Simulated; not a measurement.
Neutral livermorium, configuration [Rn] 5f14 6d9 7s1 7p6 (a chosen configuration; the ground configuration is not known). Calculated with a radial shooting solver on a logarithmic mesh with Libxc functionals: scalar-relativistic Kohn-Sham, SCAN, spin-polarised, spherical densities, finite nucleus; open shells are filled with parallel spins first (spin-orbit coupling, left out, can overturn this in heavy ions); meta-GGA in the generalised Kohn-Sham scheme; Fermi nuclear charge, rms radius 6.12 fm (estimated from 0.836 A^(1/3) + 0.57 fm).

Normalised radial functions P(r) = r R(r), r in bohr:

r,6p up,6d up,7p down
0.0006946,0.0045,0.0000,0.0015
0.0009565,0.0072,0.0000,0.0024
0.001317,0.0116,0.0001,0.0039
0.0018,0.0183,0.0002,0.0062
0.002478,0.0291,0.0004,0.0099
0.003386,0.0451,0.0009,0.0153
0.004662,0.0697,0.0021,0.0237
0.00637,0.1037,0.0046,0.0352
0.008772,0.1497,0.0100,0.0508
0.01208,0.2030,0.0211,0.0689
0.0165,0.2478,0.0424,0.0841
0.02273,0.2563,0.0813,0.0869
0.03105,0.1861,0.1408,0.0630
0.04276,0.0051,0.2167,0.0015
0.05888,-0.2348,0.2693,-0.0799
0.08044,-0.3480,0.2244,-0.1179
0.1108,-0.1301,0.0170,-0.0431
0.1513,0.3142,-0.2647,0.1077
0.2084,0.4399,-0.3437,0.1469
0.287,-0.1346,0.0116,-0.0523
0.3921,-0.6667,0.4660,-0.2230
0.54,-0.2030,0.3879,-0.0371
0.7377,0.8123,-0.2923,0.2936
1.016,1.1926,-0.9155,0.2599
1.388,0.7689,-0.9500,-0.1823
1.911,0.2575,-0.5769,-0.5907
2.632,0.0454,-0.2237,-0.6646
3.596,0.0042,-0.0572,-0.4809
4.952,0.0001,-0.0075,-0.2268
6.765,0.0000,-0.0005,-0.0686
9.316,0.0000,0.0000,-0.0115

6p up: eigenvalue -101.32 eV, 4 radial nodes at r = 0.0431, 0.122, 0.271, 0.576 bohr, <r> = 1.05 bohr, 90 % of the charge inside 1.48 bohr. 6d up: eigenvalue -32.384 eV, 3 radial nodes at r = 0.113, 0.285, 0.656 bohr, <r> = 1.37 bohr, 90 % of the charge inside 2.00 bohr. 7p down: eigenvalue -6.722 eV, 5 radial nodes at r = 0.0430, 0.122, 0.269, 0.558, 1.24 bohr, <r> = 2.85 bohr, 90 % of the charge inside 4.22 bohr.

Empty levels of this run are not shown, since the potential may be unsettled where no density lies.

Time and hardware: the run behind this took 0.86 s on one thread (processor not recorded).
